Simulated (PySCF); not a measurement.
Dipole moment and polarisability of `C#CC1=C[SiH2]S1`

Compound: C4H4SSi.
Cartesian coordinates in Å at the GFN2-xTB level; atoms count from 1:
```xyz
10
C4H4SSi angstrom
C      2.9522    0.1352   -0.0576
C      1.7543    0.0737    0.0331
C      0.3613   -0.0092    0.0915
C     -0.4751    0.1544    1.1428
Si    -2.0972   -0.1423    0.2669
S     -0.6074   -0.3811   -1.3573
H      3.9982    0.1940   -0.1133
H     -0.1598    0.3869    2.1459
H     -2.7751   -1.4103    0.4825
H     -2.9425    1.0033   -0.0283
```

Level: PBE0/def2-SVPD (PySCF), static field, nuclei fixed, core orbitals frozen in the response. The polarisability tensor in these axes (au):

```
x   134.03   3.26  -7.84
y     3.26  63.35   4.01
z    -7.84   4.01  83.92
```

Task: Diagonalise the tensor; give its mean and Δα, where Δα² is half the sum of the squared differences of the eigenvalues.

Result: Principal values 62.28, 83.69 and 135.32 au; mean 93.76 au = 13.89 Å³ = 15.46 × 10⁻⁴⁰ C²·m²/J; Δα = 65.03 au (69 % of the mean).

Task: What is the dipole moment, and where does it point?

Result: (-0.45, 0.32, 1.70) D, 1.79 D in size, pointing from the negative to the positive side. Measured along this direction, the outermost atoms are S6 at the negative end and H8 at the positive end.

Task: Refractivity n − 1 of an ideal gas of it at 273.15 K and 1 atm, from the electronic α?

Result: N = p/kT = 2.6868 × 10¹⁹ cm⁻³, so n − 1 = 2π × N × 13.89 × 10⁻²⁴ cm³ = 2346 × 10⁻⁶ at long wavelengths.

Task: Give the principal axes and the span of the nuclei along them.

Result: Largest value along (0.99, 0.04, -0.15), where the nuclei span 6.84 Å; middle along (0.14, 0.21, 0.97), 3.61 Å; least along (-0.07, 0.98, -0.21), 2.47 Å. The response follows the extents in order.

Task: Estimate the molar refractivity from the static electronic polarisability.

Result: Lorentz–Lorenz: R = (4π/3)N_A α = 2.5225 cm³/(mol·Å³) × 13.89 Å³ = 35.0 cm³/mol, in the limit of long wavelengths.

Task: Find the Langevin capture rate constant for O2+ (31.990 u) meeting this molecule (111.980 u), k = 2.342 × 10⁻⁹ cm³/s × √(α in Å³ / reduced mass in u).

Result: The reduced mass is 24.88 u, so k = 1.75 × 10⁻⁹ cm³/s. The formula leaves out the permanent dipole, which adds to the capture rate.

Task: Orientational against electronic polarisability at 250 K (dilute gas, rigid molecules)?

Result: In Gaussian units μ²/3kT = 30.86 Å³ against 13.89 Å³, a ratio of 2.22; the Debye molar polarisation (4π/3)N_A(α + μ²/3kT) is 112.9 cm³/mol, leaving out the vibrational part.

Isolated species at its GFN2-xTB geometry, gas phase.

These values come from a run that also computed excited states. On an Arm Neoverse V1 with one thread, shared host, this took 16 s wall and 0.67 GiB of memory at its peak.
